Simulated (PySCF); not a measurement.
Match the calculated data to a structure.

All candidates are C6H14O.

| technique | computed result |
| --- | --- |
| NMR, other nuclei | isotropic shieldings of nuclei other than C and H, by class: 289 (1 O) ppm [GIAO PBE0/pcSseg-1] |
| Dipole | 1.70 D [PBE0/def2-SVPD] |
| 13C NMR | chemical shifts (computed TMS as zero) by class: 75.6 (1 C), 45.6 (1 C), 24.0 (1 C), 23.5 (1 C), 19.0 (1 C), 15.2 (1 C) ppm [GIAO PBE0/pcSseg-1] |
| Rotational structure | rotational constants A, B, C: 3.427, 1.742, 1.479 GHz [GFN2-xTB] |
| Polarisability | 78.6 au [PBE0/def2-SVPD] |
| 1H NMR | chemical shifts (computed TMS as zero) by class: 3.59 (1 H), 1.30 (1 H), 1.15 (3 H), 1.14 (3 H), 1.06 (3 H), 0.84 (1 H), 0.77 (1 H), -0.16 (1 H) ppm [GIAO PBE0/pcSseg-1] |
| Triplet | lowest triplet excitation (Tamm–Dancoff): 6.80 eV [TDA PBE0/def2-SVPD] |

The electronic properties come from PySCF, for the isolated species, density fitting. Levels stand in brackets. The structure is a single GFN2-xTB conformer in the gas phase; no vibrational or solvent corrections. NMR classes are plain means over equivalent atoms (diastereotopic ones count apart unless rotation or inversion swaps them), as if these changed places fast.

Question: Which candidate is it?
A. `CCCOCCC`
B. `CCC(CC)CO`
C. `CCCCOCC`
D. `CC[C@@H](C)[C@H](C)O`

Answer: D. It is `CC[C@@H](C)[C@H](C)O`. Numbering: `[CH3:1][CH2:2][C@@H:3]([CH3:4])[C@H:5]([CH3:6])[OH:7]`. Its formula, C6H14O, gives 0 degrees of unsaturation, so no ring and no π bond. 6 carbons fall into 6 classes; from least to most shielded: carbinol carbon (C–OH) [C5] (75.6 ppm), sp3 CH carbon [C3] (45.6 ppm), methyl carbon [C6] (24.0 ppm), chain CH2 carbon [C2] (23.5 ppm), methyl carbon [C4] (19.0 ppm), methyl carbon [C1] (15.2 ppm). Hydrogen classes from least to most shielded: 1 H on a carbinol carbon (C–OH), C5 (3.59 ppm), 1 H on a chain CH2 carbon, C2 (1.30 ppm), 3 H on a methyl carbon, C6 (1.15 ppm, a mean of values up to 0.7 ppm apart in this geometry), 3 H on a methyl carbon, C4 (1.14 ppm, a mean of values up to 0.6 ppm apart in this geometry), 3 H on a methyl carbon, C1 (1.06 ppm, a mean of values up to 0.6 ppm apart in this geometry), 1 H on an sp3 CH carbon, C3 (0.84 ppm), 1 H on a chain CH2 carbon, C2 (0.77 ppm), 1 H on an alcohol oxygen, O7 (-0.16 ppm). The other shieldings belong to: 289 ppm, alcohol oxygen [O7]. The optimised geometry has point group C1 and is an asymmetric top.

The others, at the same levels:
- `CCCCOCC` fails: its computed 13C shifts are 76.1 (1 C), 71.2 (1 C), 37.7 (1 C), 25.4 (1 C), 18.0 (1 C), 17.1 (1 C) ppm, 1H shifts are 3.55 (2 H), 3.54 (2 H), 1.50 (2 H), 1.45 (2 H), 1.28 (3 H), 1.02 (3 H) ppm and rotational constant A is 6.208 GHz (against 3.427 GHz).
- `CCC(CC)CO` fails: it has 4 carbon classes against 6; its computed 13C shifts are 78.9 (1 C), 52.5 (1 C), 31.3 (2 C), 15.6 (2 C) ppm, 1H shifts are 3.88 (2 H), 1.39 (2 H), 1.23 (6 H), 1.08 (2 H), 0.59 (1 H), -0.05 (1 H) ppm and lowest triplet excitation (Tamm–Dancoff) is 6.50 eV (against 6.80 eV).
- `CCCOCCC` fails: it has 3 carbon classes against 6; its computed 13C shifts are 77.7 (2 C), 26.8 (2 C), 11.6 (2 C) ppm, 1H shifts are 3.51 (4 H), 1.65 (4 H), 0.89 (6 H) ppm and rotational constant A is 8.537 GHz (against 3.427 GHz).

Each candidate is one conformer, not necessarily the lowest. The conformers computed, where there is a choice (atom-mapped SMILES and torsion angles):
- `[CH3:1][CH2:2][C@@H:3]([CH3:4])[C@H:5]([CH3:6])[OH:7]`: C1–C2–C3–C4 78°, C2–C3–C5–C6 73°, H–O7–C5–C3 66°
- `[CH3:1][CH2:2][CH2:3][CH2:4][O:5][CH2:6][CH3:7]`: C1–C2–C3–C4 -177°, C2–C3–C4–O5 66°, C3–C4–O5–C6 -179°, C4–O5–C6–C7 178°
- `[CH3:1][CH2:2][CH:3]([CH2:4][CH3:5])[CH2:6][OH:7]`: C1–C2–C3–C4 -73°, C2–C3–C4–C5 171°, C2–C3–C6–O7 -165°, H–O7–C6–C3 55°
- `[CH3:1][CH2:2][CH2:3][O:4][CH2:5][CH2:6][CH3:7]`: C1–C2–C3–O4 -179°, C2–C3–O4–C5 -164°, C3–O4–C5–C6 -70°, O4–C5–C6–C7 -172°

Wall times with 21 atoms in the input: PBE0/pcSseg-1 NMR shielding (4 runs), 20 s to 1.8 min each; TDDFT PBE0/def2-SVPD (2 runs), 22 s to 1.7 min each. They ran on one thread of AMD EPYC 9R45 or Arm Neoverse N1 (where recorded). The times give a sense of scale, and aren't a controlled comparison. Some hosts were shared, so the times are rough.
